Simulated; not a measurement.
Problem. The table gives one normalised radial function P(r) = r R(r) of Mt in [Rn] 5f14 6d7 7s2 (r in bohr). Calculated with a radial shooting solver on a logarithmic mesh with Libxc functionals: scalar-relativistic Kohn-Sham, PBE, spin-polarised, spherical densities, point nucleus; open shells are filled with parallel spins first (spin-orbit coupling, left out, can overturn this in heavy ions).

r	P
0.000631	0.0026
0.000862	0.0041
0.001187	0.0067
0.001622	0.0108
0.002216	0.0172
0.003027	0.0272
0.004135	0.0425
0.005649	0.0651
0.00778	0.0977
0.01063	0.1387
0.01452	0.1835
0.01984	0.2169
0.0271	0.2100
0.03702	0.1269
0.05099	-0.0501
0.06965	-0.2426
0.09516	-0.2827
0.13	-0.0315
0.1776	0.3374
0.2426	0.3320
0.3341	-0.2228
0.4565	-0.5876
0.6236	-0.1015
0.852	0.7543
1.164	1.0726
1.603	0.7416
2.19	0.3065
2.992	0.0755
4.087	0.0100
5.583	0.0006
7.628	0.0000

Which n and l does it have? It may be an empty orbital.

Solution. n = 6, l = 1: the number of nodes gives n - l - 1 = 4, the rise at small r (about r^(l+1), flatter next to the nucleus through relativity) gives l, and the extent must fit the shell. The curve is that of 6p down; the table hardly tells the two spins apart. 6p down: eigenvalue -49.761 eV, 4 radial nodes at r = 0.0471, 0.133, 0.299, 0.647 bohr, <r> = 1.26 bohr, 90 % of the charge inside 1.80 bohr.

Timing: the run behind this took 0.42 s (wall time) on one thread (processor not recorded).
